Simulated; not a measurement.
Lu3+, configuration [Kr] 4d10 4f14 5p6 5f2 (not the ground configuration).

All-electron calculation, scalar-relativistic Kohn-Sham, PBEsol, spin-polarised, spherical densities, point nucleus; open shells are filled with parallel spins first (spin-orbit coupling, left out, can overturn this in heavy ions). Program: a radial shooting solver on a logarithmic mesh with Libxc functionals.

Energy parts (hartree):
total: -14551.1235
kinetic: 15900.4652
electron-nucleus: -35751.7007
Hartree: 5594.1438
exchange-correlation: -294.0318

Orbitals (lengths in bohr, moments of r in powers of bohr; r(max) is where P^2 peaks; r(90%) holds 90 % of the orbital's charge):
\begin{tabular}{lrrrrrr}
orbital & occ. & eigenvalue (hartree) & r(90%) & <r^2> & <r^4> & r(max) \\ \hline
1s up & 1 & -2325.179 & 0.0351 & 0.0005122 & 7.072e-07 & 0.01213 \\
1s down & 1 & -2325.179 & 0.0351 & 0.0005122 & 7.072e-07 & 0.01213 \\
2s up & 1 & -397.2604 & 0.127 & 0.007921 & 0.0001081 & 0.06932 \\
2s down & 1 & -397.2604 & 0.127 & 0.007921 & 0.0001081 & 0.06932 \\
2p up & 3 & -349.7188 & 0.119 & 0.006495 & 0.00008347 & 0.05661 \\
2p down & 3 & -349.7188 & 0.119 & 0.006495 & 0.00008347 & 0.05661 \\
3s up & 1 & -91.33129 & 0.312 & 0.05170 & 0.004027 & 0.1958 \\
3s down & 1 & -91.33042 & 0.312 & 0.05170 & 0.004027 & 0.1958 \\
3p up & 3 & -77.06723 & 0.318 & 0.05227 & 0.004289 & 0.1932 \\
3p down & 3 & -77.06638 & 0.318 & 0.05227 & 0.004289 & 0.1932 \\
3d up & 5 & -59.94593 & 0.299 & 0.04344 & 0.003333 & 0.1574 \\
3d down & 5 & -59.94529 & 0.299 & 0.04344 & 0.003333 & 0.1574 \\
4s up & 1 & -19.55393 & 0.687 & 0.2584 & 0.09715 & 0.4463 \\
4s down & 1 & -19.55266 & 0.687 & 0.2584 & 0.09716 & 0.4463 \\
4p up & 3 & -14.87756 & 0.740 & 0.2941 & 0.1295 & 0.4674 \\
4p down & 3 & -14.87641 & 0.740 & 0.2941 & 0.1295 & 0.4674 \\
4d up & 5 & -8.77810 & 0.824 & 0.3484 & 0.1977 & 0.4812 \\
4d down & 5 & -8.77709 & 0.824 & 0.3485 & 0.1977 & 0.4813 \\
4f up & 7 & -2.06309 & 1.17 & 0.6084 & 0.9034 & 0.4688 \\
4f down & 7 & -2.06154 & 1.17 & 0.6056 & 0.8882 & 0.4688 \\
5p up & 3 & -2.73599 & 1.89 & 1.926 & 5.530 & 1.165 \\
5p down & 3 & -2.72884 & 1.88 & 1.911 & 5.429 & 1.163 \\
5f up & 2 & -0.50931 & 5.37 & 15.08 & 346.3 & 3.275 \\
\end{tabular}

The highest occupied level is 5f up at -13.859 eV. Summed over all electrons, <r^2> = 56.84 bohr^2, which gives a Langevin (diamagnetic) susceptibility term of -45 x 10^-6 cm^3/mol.

Run on one thread of a shared host, so times are rough (Arm Neoverse N1): 0.37 s of CPU time, 0.37 s wall, 15 iterations on 2501 mesh points.
